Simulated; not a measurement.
The same isomerisation along the group B, Al, In.

Calculated with an electronic-structure code (gas phase, PBE0-D4/def2-TZVP geometries, no zero-point term in ΔE). CCSD(T)/CBS adds triple-zeta CCSD(T) − MP2 to the extrapolated MP2 energy (def2 sets, frozen cores). DFT in def2-TZVPP. B3LYP here is the variant with VWN-RPA as its local correlation; programs differ in this. Elements past krypton have def2 core potentials. For In outer-core shells are correlated without core-valence functions, which leaves a few kJ/mol of doubt a bond. One conformer a species, not always the lowest.

```
                                  reaction  CCSD(T)/CBS(def2) (eV)
                         `CB(C)O` → `CCBO`                       ?
`[CH3][Al]([CH3])[OH]` → `C[CH2][AlH][OH]`                    0.66
`[CH3][In]([CH3])[OH]` → `C[CH2][InH][OH]`                    0.48
```

**Question.** Fill in the missing values. (Best estimate.)

**Answer.** The program gave: `CB(C)O` → `CCBO`: +0.63 eV.

Largest T1 diagnostic: 0.014, for `C[CH2][InH][OH]`.

Wall-clock times of runs on species here (11 atoms): PBE0-D4/def2-TZVPP single point (6 runs), 2.1 to 6.5 s each; PBE0-D4/def2-TZVP vibrational analysis (6 runs), 89 s to 4.7 min each. They ran on 2 to 4 threads of Intel Xeon Platinum 8559C (where recorded). Some hosts were shared with other jobs. The program was a development build.
